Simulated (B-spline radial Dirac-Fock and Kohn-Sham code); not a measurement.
**Elastic scattering of 7.57 keV positrons by atomic protactinium**

Method: relativistic (Dirac) partial waves in the static field of the Dirac-Fock atom, without polarisation or absorption potentials. Computed with a radial finite-basis atomic code.

```
θ (°)  dσ/dΩ (a₀²/sr)
    0             813
   10            4.71
   20           0.602
   30           0.175
   40          0.0734
   50          0.0379
   60          0.0223
   70          0.0143
   80         0.00984
   90         0.00714
  100         0.00543
  110         0.00430
  120         0.00354
  130         0.00302
  140         0.00266
  150         0.00241
  160         0.00225
  170         0.00216
  180         0.00213
```

The total elastic cross section is 5.26 a₀², the first transport cross section 0.134 a₀² and the second, weighted with (3/2) sin²θ, 0.279 a₀². The mean deflection is ⟨1 − cos θ⟩ = 0.0255, and 0.46 % of the collisions scatter beyond 90°.
